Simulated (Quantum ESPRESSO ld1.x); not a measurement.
The run below uses ld1.x (Quantum ESPRESSO 7.5).

```
 &input
    zed=101.0,
    iswitch=1,
    rel=2,
    dft='RXC-VWN',
    config='[Rn] 5f12 7s0 6d0 7p0 6f0',
    rel_dist='average',
    verbosity='high',
    lsmall=.true.,
    prefix='ld1',
    max_out_wfc=37,
    file_charge='ld1.rho',
 /
```

Command: `OMP_NUM_THREADS=1 ld1.x < ld1.in > ld1.out`

Output (excerpt):

```
     Program LD1 v.7.5 starts

     --------------------------- All-electron run ----------------------------

     dirac relativistic calculation

     atomic number is101.00
     dft =RXC-VWN   lsd =0 sic =0 latt =0  beta=0.20 tr2=1.0E-14
     Exchange-correlation= RXC-VWN
                           (   3   2   0   0   0   0   0)
     mesh =2153 r(mesh) =  99.57185 a.u. xmin = -8.00 dx = 0.00800
     1 Ry =  13.60569312 eV, c = 137.03599908

     n l j   nl                  e(Ry)          e(Ha)          e(eV)
     Spin orbit split results
     1 0 0.5 1S 1( 2.00)  -10660.449615948   -5330.224807974-145042.8060277
     2 0 0.5 2S 1( 2.00)   -2068.430187180   -1034.215093590 -28142.4263731
     2 1 0.5 2P 1( 2.00)   -1999.044684654    -999.522342327 -27198.3885186
     2 1 1.5 2P 1( 4.00)   -1553.514131859    -776.757065929 -21136.6365403
     3 0 0.5 3S 1( 2.00)    -539.071962715    -269.535981357  -7334.4476959
     3 1 0.5 3P 1( 2.00)    -507.900789831    -253.950394916  -6910.3422834
     3 1 1.5 3P 1( 4.00)    -402.562567399    -201.281283700  -5477.1427548
     4 0 0.5 4S 1( 2.00)    -146.000239280     -73.000119640  -1986.4344515
     4 1 0.5 4P 1( 2.00)    -131.635868556     -65.817934278  -1790.9972316
     4 1 1.5 4P 1( 4.00)    -102.864679626     -51.432339813  -1399.5452642
     3 2 1.5 3D 1( 4.00)    -355.814922391    -177.907461196  -4841.1086426
     3 2 2.5 3D 1( 6.00)    -335.632402334    -167.816201167  -4566.5114683
     5 0 0.5 5S 1( 2.00)     -35.398571814     -17.699285907   -481.6221051
     5 1 0.5 5P 1( 2.00)     -29.444691824     -14.722345912   -400.6154411
     5 1 1.5 5P 1( 4.00)     -21.868401703     -10.934200851   -297.5347627
     4 2 1.5 4D 1( 4.00)     -80.809256843     -40.404628421  -1099.4659501
     4 2 2.5 4D 1( 6.00)     -75.709538158     -37.854769079  -1030.0807427
     6 0 0.5 6S 1( 2.00)      -6.709949812      -3.354974906    -91.2935180
     5 2 1.5 5D 1( 4.00)     -13.307652383      -6.653826192   -181.0598345
     5 2 2.5 5D 1( 6.00)     -12.184728008      -6.092364004   -165.7816701
     4 3 2.5 4F 1( 6.00)     -46.484691769     -23.242345884   -632.4564511
     4 3 3.5 4F 1( 8.00)     -45.052642986     -22.526321493   -612.9724349
     6 1 0.5 6P 1( 2.00)      -4.910026808      -2.455013404    -66.8043180
     6 1 1.5 6P 1( 4.00)      -3.694440286      -1.847220143    -50.2654208
     5 3 2.5 5F 1( 5.14)      -2.731467992      -1.365733996    -37.1635153
     5 3 3.5 5F 1( 6.86)      -2.563942743      -1.281971371    -34.8842181
     7 0 0.5 7S 1( 0.00)      -1.830983569      -0.915491785    -24.9118006
     6 2 1.5 6D 1( 0.00)      -1.805700875      -0.902850437    -24.5678120
     6 2 2.5 6D 1( 0.00)      -1.717805604      -0.858902802    -23.3719359
     7 1 0.5 7P 1( 0.00)      -1.413587105      -0.706793553    -19.2328324
     7 1 1.5 7P 1( 0.00)      -1.209442151      -0.604721076    -16.4552988
     6 3 2.5 6F 1( 0.00)      -0.654115737      -0.327057869     -8.8996980
     6 3 3.5 6F 1( 0.00)      -0.649365614      -0.324682807     -8.8350693
     Averaged results
     1 0     1S 1( 2.00)  -10660.449615948   -5330.224807974-145042.8060277
     2 0     2S 1( 2.00)   -2068.430187180   -1034.215093590 -28142.4263731
     2 1     2P 1( 6.00)   -1702.024316124    -851.012158062 -23157.2205331
     3 0     3S 1( 2.00)    -539.071962715    -269.535981357  -7334.4476959
     3 1     3P 1( 6.00)    -437.675308210    -218.837654105  -5954.8759310
     4 0     4S 1( 2.00)    -146.000239280     -73.000119640  -1986.4344515
     4 1     4P 1( 6.00)    -112.455075936     -56.227537968  -1530.0292533
     3 2     3D 1(10.00)    -343.705410357    -171.852705178  -4676.3503380
     5 0     5S 1( 2.00)     -35.398571814     -17.699285907   -481.6221051
     5 1     5P 1( 6.00)     -24.393831743     -12.196915872   -331.8949888
     4 2     4D 1(10.00)     -77.749425632     -38.874712816  -1057.8348256
     6 0     6S 1( 2.00)      -6.709949812      -3.354974906    -91.2935180
     5 2     5D 1(10.00)     -12.633897758      -6.316948879   -171.8929358
     4 3     4F 1(14.00)     -45.666378179     -22.833189089   -621.3227275
     6 1     6P 1( 6.00)      -4.099635793      -2.049817897    -55.7783865
     5 3     5F 1(12.00)      -2.635739278      -1.317869639    -35.8610598
     7 0     7S 1( 0.00)      -1.830983569      -0.915491785    -24.9118006
     6 2     6D 1( 0.00)      -1.752963712      -0.876481856    -23.8502863
     7 1     7P 1( 0.00)      -1.277490469      -0.638745235    -17.3811433
     6 3     6F 1( 0.00)      -0.651401381      -0.325700691     -8.8627673

     final scf error:  2.0E-15 reached in  35 iterations

     Etot =  -71482.850074 Ry,  -35741.425037 Ha, -972573.721661 eV

     Ekin =   92933.829481 Ry,   46466.914741 Ha, 1264429.164669 eV
     Encl = -189605.332394 Ry,  -94802.666197 Ha,-2579711.967033 eV
     Eh   =   26100.187439 Ry,   13050.093719 Ha,  355111.140746 eV
     Exc  =    -911.534600 Ry,    -455.767300 Ha,  -12402.060044 eV

     normalization and overlap integrals

     s(1S/1S) =  1.000000  <r> =   0.0118  <r2> =    0.0002  r(max) =   0.0068
     LC norm =  0.84132488 + SC norm =  0.15867512 =  1.00000000
     s(2S/2S) =  1.000000  <r> =   0.0488  <r2> =    0.0029  r(max) =   0.0418
     LC norm =  0.96186621 + SC norm =  0.03813379 =  1.00000000
     s(2P/2P) =  1.000000  <r> =   0.0390  <r2> =    0.0020  r(max) =   0.0299
     LC norm =  0.96179219 + SC norm =  0.03820781 =  1.00000000
     s(2P/2P) =  1.000000  <r> =   0.0505  <r2> =    0.0031  r(max) =   0.0392
     LC norm =  0.96905237 + SC norm =  0.03094763 =  1.00000000
     s(3S/3S) =  1.000000  <r> =   0.1277  <r2> =    0.0188  r(max) =   0.1192
     LC norm =  0.98673788 + SC norm =  0.01326212 =  1.00000000
     s(3P/3P) =  1.000000  <r> =   0.1193  <r2> =    0.0168  r(max) =   0.1100
     LC norm =  0.98679055 + SC norm =  0.01320945 =  1.00000000
     s(3P/3P) =  1.000000  <r> =   0.1398  <r2> =    0.0228  r(max) =   0.1291
     LC norm =  0.98895237 + SC norm =  0.01104763 =  1.00000000
     s(4S/4S) =  1.000000  <r> =   0.2752  <r2> =    0.0857  r(max) =   0.2631
     LC norm =  0.99500546 + SC norm =  0.00499454 =  1.00000000
     s(4P/4P) =  1.000000  <r> =   0.2722  <r2> =    0.0845  r(max) =   0.2589
     LC norm =  0.99511482 + SC norm =  0.00488518 =  1.00000000
     s(4P/4P) =  1.000000  <r> =   0.3112  <r2> =    0.1101  r(max) =   0.2967
     LC norm =  0.99595472 + SC norm =  0.00404528 =  1.00000000
     s(3D/3D) =  1.000000  <r> =   0.1198  <r2> =    0.0168  r(max) =   0.0992
     LC norm =  0.98903692 + SC norm =  0.01096308 =  1.00000000
     s(3D/3D) =  1.000000  <r> =   0.1257  <r2> =    0.0184  r(max) =   0.1040
     LC norm =  0.98954038 + SC norm =  0.01045962 =  1.00000000
     s(5S/5S) =  1.000000  <r> =   0.5571  <r2> =    0.3473  r(max) =   0.5363
     LC norm =  0.99824089 + SC norm =  0.00175911 =  1.00000000
     s(5P/5P) =  1.000000  <r> =   0.5734  <r2> =    0.3696  r(max) =   0.5449
     LC norm =  0.99835006 + SC norm =  0.00164994 =  1.00000000
     s(5P/5P) =  1.000000  <r> =   0.6553  <r2> =    0.4824  r(max) =   0.6193
     LC norm =  0.99867299 + SC norm =  0.00132701 =  1.00000000
     s(4D/4D) =  1.000000  <r> =   0.3043  <r2> =    0.1066  r(max) =   0.2828
     LC norm =  0.99616378 + SC norm =  0.00383622 =  1.00000000
     s(4D/4D) =  1.000000  <r> =   0.3154  <r2> =    0.1143  r(max) =   0.2943
     LC norm =  0.99635417 + SC norm =  0.00364583 =  1.00000000
     s(6S/6S) =  1.000000  <r> =   1.2201  <r2> =    1.6631  r(max) =   1.1195
     LC norm =  0.99956919 + SC norm =  0.00043081 =  1.00000000
     s(5D/5D) =  1.000000  <r> =   0.7135  <r2> =    0.5785  r(max) =   0.6550
     LC norm =  0.99889323 + SC norm =  0.00110677 =  1.00000000
     s(5D/5D) =  1.000000  <r> =   0.7414  <r2> =    0.6245  r(max) =   0.6763
     LC norm =  0.99896438 + SC norm =  0.00103562 =  1.00000000
     s(4F/4F) =  1.000000  <r> =   0.2973  <r2> =    0.1026  r(max) =   0.2448
     LC norm =  0.99669060 + SC norm =  0.00330940 =  1.00000000
     s(4F/4F) =  1.000000  <r> =   0.3026  <r2> =    0.1062  r(max) =   0.2488
     LC norm =  0.99676927 + SC norm =  0.00323073 =  1.00000000
     s(6P/6P) =  1.000000  <r> =   1.3494  <r2> =    2.0454  r(max) =   1.2031
     LC norm =  0.99965148 + SC norm =  0.00034852 =  1.00000000
     s(6P/6P) =  1.000000  <r> =   1.6024  <r2> =    2.8826  r(max) =   1.4232
     LC norm =  0.99975547 + SC norm =  0.00024453 =  1.00000000
     s(5F/5F) =  1.000000  <r> =   1.0190  <r2> =    1.2543  r(max) =   0.7936
     LC norm =  0.99941946 + SC norm =  0.00058054 =  1.00000000
     s(5F/5F) =  1.000000  <r> =   1.0508  <r2> =    1.3383  r(max) =   0.8129
     LC norm =  0.99944893 + SC norm =  0.00055107 =  1.00000000
     s(7S/7S) =  1.000000  <r> =   2.8628  <r2> =    9.0958  r(max) =   2.6350
     LC norm =  0.99991729 + SC norm =  0.00008271 =  1.00000000
     s(6D/6D) =  1.000000  <r> =   2.2143  <r2> =    5.5783  r(max) =   1.8680
     LC norm =  0.99988052 + SC norm =  0.00011948 =  1.00000000
     s(6D/6D) =  1.000000  <r> =   2.3141  <r2> =    6.0831  r(max) =   1.9599
     LC norm =  0.99989130 + SC norm =  0.00010870 =  1.00000000
     s(7P/7P) =  1.000000  <r> =   3.2990  <r2> =   12.1156  r(max) =   3.0189
     LC norm =  0.99993549 + SC norm =  0.00006451 =  1.00000000
     s(7P/7P) =  1.000000  <r> =   3.7688  <r2> =   15.8194  r(max) =   3.4864
     LC norm =  0.99994729 + SC norm =  0.00005271 =  1.00000000
     s(6F/6F) =  1.000000  <r> =   4.8266  <r2> =   26.3848  r(max) =   4.1574
     LC norm =  0.99997382 + SC norm =  0.00002618 =  1.00000000
     s(6F/6F) =  1.000000  <r> =   4.8819  <r2> =   26.9776  r(max) =   4.2244
     LC norm =  0.99997344 + SC norm =  0.00002656 =  1.00000000

     LC charge = 97.05150158 + SC charge =  0.94849842 = 98.00000000

     ------------------------ End of All-electron run ------------------------
```

Run on one thread of a shared host, so times are rough (Intel(R) Xeon(R) Processor @ 2.60GHz): 0.9 s of CPU time, 1.1 s wall, 35 iterations on 2153 mesh points.
